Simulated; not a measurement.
`[AlH2][S][AlH][SiH3]` + `C=N` → `C=[N][AlH][SiH3]` + `[AlH2][SH]` at 400 K and 1 bar (ligand exchange at the Al–S bond).

Isolated molecules relaxed with PBE0-D4/def2-TZVP; ΔE leaves out vibrations. CCSD(T)/CBS is the MP2 limit (def2-TZVPP, def2-QZVPP) plus CCSD(T) − MP2 in def2-TZVPP, frozen cores. This one scheme is used for every species. One conformer a species, not always the lowest. Close contacts that the SMILES don't draw, and that count in the energies: H···Al 2.01 Å in `[AlH2][S][AlH][SiH3]`.

```tsv
species	CCSD(T)/CBS energy (Eh)	H − E (kJ/mol)	S (J/(mol·K))
`[AlH2][S][AlH][SiH3]`	-1174.55075	164.9	409.5
`C=N`	-94.52360	119.4	238.9
`C=[N][AlH][SiH3]`	-627.43666	195.3	392.9
`[AlH2][SH]`	-641.61836	79.4	287.5
```

H − E and S are ideal-gas, rigid-rotor, harmonic terms from PBE0-D4/def2-TZVP, for one conformer and one mirror image of each species. 1 Eh = 2625.50 kJ/mol, R = 8.31446 J/(mol·K).

Problem. By hand: ΔE, ΔH, ΔS and ΔG.

Solution. ΔE = (-627.43666) + (-641.61836) − (-1174.55075) − (-94.52360) = 0.01933 Eh = 50.8 kJ/mol. Δ(H − E) = 195.3 + 79.4 − 164.9 − 119.4 = -9.6, so ΔH = 41.2 kJ/mol. ΔS = 392.9 + 287.5 − 409.5 − 238.9 = 32.0 J/(mol·K). ΔG = 41.2 − 400 × (32.0)/1000 = 28.4 kJ/mol.

Problem. By hand: the equilibrium constant, and the temperature at which ΔG would vanish if ΔH and ΔS stayed fixed.

Solution. log₁₀ K = −ΔG/(RT ln 10) = -3.7. ΔG = 0 at ΔH/ΔS = 1288 K.

ΔH outweighs TΔS. A doubt of 5 kJ/mol in ΔE shifts log₁₀ K by 0.7 here. Other conformers and mirror images would add mixing entropy, several J/(mol·K) or more a flexible species. Modes under 60 cm⁻¹, often nearly free rotors, make the harmonic entropy too high. These are equilibria of isolated gas molecules and say nothing of rates. Largest T1 diagnostic: 0.015 (customary marks: 0.02 for closed shells, 0.045 for open ones).

Wall times of runs on species here (5 to 10 atoms): PBE0-D4/def2-TZVPP single point (4 runs), 0.8 to 8.5 s each; CCSD(T)/def2-TZVPP single point (4 runs), 2.5 s to 10 min each; MP2/def2-QZVPP single point (2 runs), 20 to 48 s each; CCSD(T)/def2-QZVPP single point (2 runs), 21 to 59 s each; PBE0-D4/def2-TZVP relaxation (4 runs), 8.5 s to 3.9 min each; PBE0-D4/def2-TZVP vibrational analysis (4 runs), 11 s to 4.4 min each. They ran on 2 threads of Arm Neoverse V1 or Intel Xeon 6975P-C (where recorded). Some hosts were shared, so the times are rough. The program was a development build.
